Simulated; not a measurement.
Reaction (ligand exchange at the Si–N bond): `CO[SiH](N)F` + `C[SeH]` → `CO[SiH](F)[Se]C` + NH₃

Computed with an electronic-structure code on PBE0-D4/def2-TZVP structures; ΔE is electronic, products minus reactants. CBS: MP2 limit from def2 TZ/QZ plus the TZ coupled-cluster correction, frozen cores. This one scheme is used for every species. DFT in def2-TZVPP. B3LYP here is the variant with VWN-RPA as its local correlation; programs differ in this. For Se outer-core shells are correlated without core-valence functions, which leaves a few kJ/mol of doubt a bond. Scalar relativity is left out up to krypton. One conformer a species, not always the lowest.

```csv
level,ΔE (eV)
B3LYP-D4,0.11
ωB97X-V,0.14
```

**Question.** What does CCSD(T)/CBS give? (Best estimate.)

**Answer.** Computed: +0.08 eV. The listed levels differ from it by 0.03, 0.06 eV.

Largest T1 diagnostic among the species: 0.011.

The D4 term adds −0.09 eV with B3LYP and −0.05 eV with PBE0; it sums over pairs of atoms, weighted by their polarisabilities, and B3LYP, whose exchange is more repulsive, gets the larger term. From PBE to PBE0 (25 % exact exchange), in def2-TZVPP and without D4, ΔE moves by +0.04 eV.

CCSD(T)/CBS has its own doubt, a few kJ/mol and more with outer-core shells, so smaller differences from it don't rank the levels.

Wall-clock times of runs on species here (4 to 13 atoms): PBE0-D4/def2-TZVPP single point (4 runs), 0.46 to 2.4 s each on 2 to 4 threads, plus one NVIDIA H100 GPU for one of the runs; PBE0-D4/def2-TZVP vibrational analysis (3 runs), 7.5 to 87 s each on 2 to 4 threads. The processor was AMD EPYC 7R13 (where recorded). Some hosts and some GPUs were shared with other jobs. The program was a development build.
